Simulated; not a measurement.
Program: an electronic-structure code. Geometries: PBE0-D4/def2-TZVP. ΔE: electronic, gas phase. CBS: MP2 limit from def2 TZ/QZ plus the TZ coupled-cluster correction, frozen cores. This one scheme is used for every species. DFT in def2-TZVPP. For Br outer-core shells are correlated without core-valence functions, which leaves a few kJ/mol of doubt a bond. Scalar relativity is left out up to krypton. Each species was taken in one conformer, which may not be the lowest.

`C=C[SiH](Cl)Br` → `C=CBr` + `[SiH]Cl`  (silylene formation by 1,1-elimination)

```json
{"level": "ωB97M-V", "ΔE (kcal/mol)": "82.4"}
{"level": "PBE", "ΔE (kcal/mol)": "77.9"}
{"level": "CAM-B3LYP", "ΔE (kcal/mol)": "80.7"}
{"level": "HF/def2-QZVPP", "ΔE (kcal/mol)": "82.0"}
```

Task: What does CCSD(T)/CBS give? (Estimate.)

Result: The calculation gave: +84.5 kcal/mol. The listed levels differ from it by -2.1, -6.6, -3.8, -2.5 kcal/mol.

Task: What do rigid-rotor, harmonic-oscillator terms from PBE0-D4/def2-TZVP frequencies (298.15 K, 1 bar) make of the CCSD(T)/CBS value? (An estimate is asked.)

Result: the program gave: ΔZPE = -2.9 kcal/mol, ΔH = +82.0 kcal/mol, ΔS = 163 J/(mol·K), ΔG = +70.4 kcal/mol.

Largest T1 diagnostic among the species: 0.013.

At CCSD(T), def2-SVP lies −5.4 kcal/mol from the extrapolated value and def2-TZVPP −3.0 kcal/mol. From r2SCAN to r2SCAN0 (25 % exact exchange), in def2-TZVPP and without D4, ΔE moves by +1.9 kcal/mol. The D4 term adds +4.4 kcal/mol with B3LYP and +2.4 kcal/mol with PBE0; it sums over pairs of atoms, weighted by their polarisabilities, and B3LYP, whose exchange is more repulsive, gets the larger term.

B3LYP here is the variant with VWN-RPA as its local correlation; programs differ in this.

CCSD(T)/CBS has its own doubt, a few kJ/mol and more with outer-core shells, so smaller differences from it don't rank the levels.

Wall times of runs on species here (3 to 9 atoms): PBE0-D4/def2-TZVPP single point (3 runs), 0.91 to 4.1 s each; wB97M-V/def2-TZVPP single point (3 runs), 4 to 15 s each; CCSD(T)/def2-TZVPP single point (3 runs), 2.2 s to 3.8 min each; PBE0-D4/def2-TZVP vibrational analysis (3 runs), 11 s to 2.5 min each. They ran on 2 to 4 threads of Arm Neoverse V2 (where recorded). Some hosts were shared with other jobs. The program was a development build.
